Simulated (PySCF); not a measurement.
In(H)3(MeCN) (C2H6InN), SMILES CC#N.[InH3] (of its parts, which are bonded in the computed structure), neutral, multiplicity 1. Atoms are numbered in the order given.

```xyz
10

In     0.0000     0.0000     1.1500
H      0.9121     1.4791     1.3150
H     -1.7370     0.0504     1.3150
H      0.8249    -1.5295     1.3150
C      0.0000     0.0000    -3.9165
C      0.0000     0.0000    -2.4615
N      0.0000     0.0000    -1.3074
H      0.6933     0.7676    -4.2914
H     -1.0114     0.2166    -4.2914
H      0.3181    -0.9842    -4.2914
```
Charge 0, spin multiplicity 1.

Geometry: B3LYP-D3(BJ)/def2-SVP. The structure was generated by enumeration; whether it is a known compound was not checked. The def2 effective core potentials stand for the cores of In; spin–orbit coupling is left out.

Calculation: M06-2X/def2-TZVP run with PySCF.

ESP charges are fitted to the potential on shells at 1.4 to 2.0 van der Waals radii. Atomic charges (e):

```json
[
 {"atom": "In1", "ESP fit": "0.62", "Löwdin": "0.07"},
 {"atom": "H2", "ESP fit": "-0.26", "Löwdin": "-0.11"},
 {"atom": "H3", "ESP fit": "-0.26", "Löwdin": "-0.11"},
 {"atom": "H4", "ESP fit": "-0.26", "Löwdin": "-0.11"},
 {"atom": "C5", "ESP fit": "-0.63", "Löwdin": "-0.25"},
 {"atom": "C6", "ESP fit": "0.50", "Löwdin": "-0.13"},
 {"atom": "N7", "ESP fit": "-0.39", "Löwdin": "0.16"},
 {"atom": "H8", "ESP fit": "0.23", "Löwdin": "0.16"},
 {"atom": "H9", "ESP fit": "0.23", "Löwdin": "0.16"},
 {"atom": "H10", "ESP fit": "0.23", "Löwdin": "0.16"}
]
```
